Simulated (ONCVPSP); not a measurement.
## radium (Ra) ONCV: all-electron and pseudo phase curves

```json
{"Element": "radium", "Generator": "ONCVPSP 4.0.1", "Type": "optimised norm-conserving Vanderbilt (ONCV)", "Functional": "PBE", "Relativity": "scalar-relativistic", "Frozen core": "[Xe] 4f14 5d10", "Valence charge": "10", "Reference configuration": "6s2 6p6 7s2", "Partial waves": "6s+7s: rc 2.70 bohr, ncon 4, nbas 7, qcut 5 1/bohr, 2 projectors; 6p: rc 2.50 bohr, ncon 3, nbas 8, qcut 4.7 1/bohr, 1 projector; d scattering state at 0.25 Ha: rc 2.50 bohr, ncon 3, nbas 7, qcut 4 1/bohr, local", "Local potential": "the d channel", "Core correction": "Teter function, fcfact 1.75, rcfact 1.55"}
```

In the d channel the program set the typed energies aside and used 0.050 Ha.

The phase is arctan(r·R′/R) of the radial function R(r), unwrapped; energies in Ha, scanned from -3 to 5 Ha. A pole is an energy at which the radial function vanishes at the test radius. The pseudo phase is shifted by a multiple of π to meet the all-electron one at the reference energy, and phase errors are pseudo minus all-electron; the curves can meet again beyond the range given. Levels narrower than the energy grid can be missing from the lists of poles.

For each channel, where are the poles, and over which energies does the pseudopotential scatter like the atom?

```
channel  radius (bohr)  reference energy (Ha)  poles, all-electron  poles, pseudo  unbroken range about the reference energy with phases within 0.05 rad  phase error 1 Ha above the reference energy (rad)
      s           2.75                  -0.12          -1.13, 2.47    -1.13, 2.46                                                        the whole range                                             -0.000
      p           2.54                  -0.61          -0.01, 4.57    -0.03, 3.26                                                              below 0.7                                             -0.018
      d           2.54                   0.05          -2.53, 1.43           1.32                                                            -2.4 to 1.9                                             -0.014
```

Phases in the s channel:

| E (Ha) | all-electron | pseudo |
| --- | --- | --- |
| -2.98 | 1.358 | 1.358 |
| -2.76 | 1.341 | 1.341 |
| -2.54 | 1.320 | 1.320 |
| -2.32 | 1.291 | 1.291 |
| -2.10 | 1.246 | 1.246 |
| -1.88 | 1.164 | 1.164 |
| -1.66 | 0.941 | 0.941 |
| -1.44 | -0.459 | -0.459 |
| -1.22 | -1.472 | -1.472 |
| -1.00 | -1.661 | -1.661 |
| -0.78 | -1.759 | -1.759 |
| -0.56 | -1.844 | -1.844 |
| -0.34 | -1.946 | -1.946 |
| -0.12 | -2.103 | -2.103 |
| 0.10 | -2.404 | -2.404 |
| 0.32 | -3.040 | -3.040 |
| 0.54 | -3.798 | -3.798 |
| 0.76 | -4.195 | -4.196 |
| 0.98 | -4.383 | -4.384 |
| 1.20 | -4.488 | -4.489 |
| 1.42 | -4.556 | -4.556 |
| 1.64 | -4.603 | -4.603 |
| 1.86 | -4.639 | -4.640 |
| 2.08 | -4.669 | -4.669 |
| 2.30 | -4.695 | -4.695 |
| 2.52 | -4.718 | -4.718 |
| 2.74 | -4.740 | -4.740 |
| 2.96 | -4.763 | -4.763 |
| 3.18 | -4.787 | -4.787 |
| 3.40 | -4.815 | -4.815 |
| 3.62 | -4.849 | -4.849 |
| 3.84 | -4.894 | -4.895 |
| 4.06 | -4.962 | -4.963 |
| 4.28 | -5.081 | -5.083 |
| 4.50 | -5.344 | -5.346 |
| 4.72 | -6.090 | -6.091 |
| 4.94 | -7.053 | -7.051 |

Cost: the ONCVPSP run behind this took 4.1 s (wall time) on one thread (processor not recorded).
